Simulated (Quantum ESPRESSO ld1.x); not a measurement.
Results of a calculation; reference values are marked as such.
Species: Po50+. Configuration: [Ar] 3d10 4s2 4p4 (the NIST ground configuration). Code: ld1.x of Quantum ESPRESSO 7.5. Model: Dirac Kohn-Sham, BLYP, spin-unpolarised, spherical densities, point nucleus; open shells are shared between the two j in proportion to 2j + 1.

Spin-orbit splittings of the eigenvalues, e(l+1/2) - e(l-1/2), with zeta = 2 splitting/(2l+1) and mean radii in bohr:

| shell | occ. | splitting (eV) | zeta (eV) | <r> j=l-1/2 | <r> j=l+1/2 |
|---|---|---|---|---|---|
| 2p | 6 | 2464 | 1642 | 0.05284 | 0.06197 |
| 3p | 6 | 574.1 | 382.7 | 0.1561 | 0.1717 |
| 3d | 10 | 122.8 | 49.12 | 0.1485 | 0.1532 |
| 4p | 4 | 192.0 | 128.0 | 0.3262 | 0.3487 |

Time and hardware: the calculation behind this took 1.1 s of wall time on one thread (processor not recorded).
